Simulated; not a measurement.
1s eigenvalue (eV) across the periodic table, neutral atoms in their NIST ground configurations, period by period with the f blocks last; some elements are not shown. Calculated with a radial shooting solver on a logarithmic mesh with Libxc functionals: Dirac Kohn-Sham, PBE, spin-unpolarised, spherical densities, finite nucleus; open shells fill j = l - 1/2 first; Fermi nuclear charge, rms radius of each element as measured or else 0.836 A^(1/3) + 0.57 fm.

He -15.764
Li -51.854  Be -106.21  B -180.58  C -273.36  N -384.70  O -514.67  F -663.34  Ne -830.77
Mg -1259.6  Al -1511.0  Si -1785.8  P -2084.0  S -2405.7  Cl -2751.0  Ar -3120.0
K -3521.8  Ca -3948.8  Sc -4396.6  Ti -4868.0  V -5363.6  Cr -5879.7  Mn -6428.1  Fe -6997.3  Co -7591.2  Ni -8210.1  Cu -8848.8  Zn -9523.1  Ga -10227  Ge -10958  As -11716  Se -12501  Br -13313  Kr -14153
Rb -15028  Sr -15931  Zr -17817  Nb -18799  Mo -19812  Tc -20857  Ru -21925  Rh -23025  Pd -24152  Ag -25314  Cd -26508  In -27735  Sn -28993  Sb -30283  Te -31604  I -32958  Xe -34344
Cs -35768  Ba -37226  Lu -63143  Hf -65178  Ta -67254  W -69371  Re -71532  Os -73735  Ir -75983  Pt -78272  Au -80610  Hg -82996  Tl -85432  Pb -87916  Bi -90450  Po -93034  At -95671  Rn -98355
Fr -101100  Ra -103900  Lr -153250  Rf -157120  Db -161070  Sg -165110  Bh -169250  Hs -173470
La -38715  Ce -40231  Pr -41774  Nd -43357  Pm -44974  Sm -46626  Eu -48313  Gd -50042  Tb -51795  Dy -53590  Ho -55423  Er -57294  Tm -59203  Yb -61150
Ac -106760  Th -109660  Pa -112630  U -115640  Np -118730  Pu -121870  Am -125080  Cm -128360  Bk -131700  Cf -135110  Es -138590  Fm -142140  Md -145760  No -149470

Timing: 105 timed runs behind this took 0.03 to 3.4 s of wall time each (median 0.14 s), on one thread (processor not recorded).
